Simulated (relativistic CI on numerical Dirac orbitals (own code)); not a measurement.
**Slater and spin-orbit integrals, Fl¹¹⁰⁺**

These numbers are calculated, not measured: Dirac-Coulomb-Breit CI, KLI orbitals optimised for each configuration, model QED, unscaled Slater integrals (own radial code, finite nucleus).

Slater integrals F^k, G^k are unscaled and averaged over j, outside the closed core 1s2; ζ comes from projecting the Hamiltonian with its Breit term on Σ l·s of the shell.

- 2s2p: G^1(2s,2p) = 2.7369e+06, ζ(2p) = 6.9008e+07 cm⁻¹; <r>(2s) = 0.03767, <r^2>(2s) = 0.001754, <r>(2p) = 0.03734, <r^2>(2p) = 0.001769 (bohr units).
- 2p²: F^2(2p,2p) = 2.347e+06, ζ(2p) = 6.9036e+07 cm⁻¹; <r>(2p) = 0.03736, <r^2>(2p) = 0.001771 (bohr units).
- 2p3s: ζ(2p) = 6.9541e+07, G^1(2p,3s) = 305240 cm⁻¹; <r>(2p) = 0.03728, <r^2>(2p) = 0.001764, <r>(3s) = 0.09332, <r^2>(3s) = 0.01013 (bohr units).

Averages of the first 10 configurations, taken without configuration mixing, which lowers the lowest level and can move excited configurations by several eV; other configurations of the list can lie among them:

| Configuration | Parity | States | Average energy above the lowest level (eV) |
| --- | --- | --- | --- |
| 2s² | even | 1 | 20.9 |
| 2s2p | odd | 12 | 8835.5 |
| 2p² | even | 15 | 17771.7 |
| 2p3s | odd | 12 | 42338.6 |
| 2s3s | even | 4 | 33434.7 |
| 2p3p | even | 36 | 44958.9 |
| 2s3p | odd | 12 | 36071.7 |
| 2s3d | even | 20 | 37848.2 |
| 2s4s | even | 4 | 44455.2 |
| 2s4p | odd | 12 | 45535.9 |

The calculation behind this took 0.46 s on one thread (processor not recorded).
